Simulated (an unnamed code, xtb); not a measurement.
Redistribution: CHF2I + CH3FO → CH2F2O + CH2FI

Species: CHF2I (difluoroiodomethane) `FC(F)I`, singlet; CH3FO `OCF`, singlet; CH2F2O `OC(F)F`, singlet; CH2FI (fluoroiodomethane) `FCI`, singlet. The partners trade I for OH; both sit on C, so the bond types are kept.

Shapes, held fixed at every level: PBE0-D4/def2-TZVP. Flexible molecules stand in one conformer, not always the lowest. Programs: unnamed code, xtb 6.7.1. The zero-point and thermal change to 298 K, harmonic and unscaled (PBE0-D4/def2-TZVP), is -0.7 kJ/mol.

```tsv
level	kind	ΔH(298 K) (kJ/mol)	less CCSD(T)/def2-TZVPP
GFN2-xTB	semi-empirical	-43.9	-1.7
SPW92/def2-TZVPP	LDA	-37.5	+4.7
r2SCAN-D4/def2-TZVPP	meta-GGA	-38.5	+3.7
PBE0-D4/def2-TZVPP	global hybrid	-39.6	+2.6
wB97M-V/def2-TZVPP	range-separated hybrid	-40.5	+1.7
MP2/def2-TZVPP	perturbation theory	-42.7	-0.5
CCSD/def2-SVP	coupled cluster or CI	-49.4	-7.2
CCSD/def2-TZVPP	coupled cluster or CI	-43.4	-1.2
CCSD(T)/def2-TZVPP	coupled cluster or CI	-42.2	0.0
```

The highest level, CCSD(T)/def2-TZVPP, gives ΔH(298 K) = -42.2 kJ/mol; the levels span -49.4 to -37.5. The column of differences is taken from that level and isn't an error. No measured value is set beside it here. For atoms past krypton def2 sets carry core potentials with scalar relativity. Correlated rows may include outer-core shells of I, which these sets cover unevenly.

Hardware: 1 to 2 threads of various AMD EPYC and Intel Xeon processors (where recorded). The unnamed code was a development build.
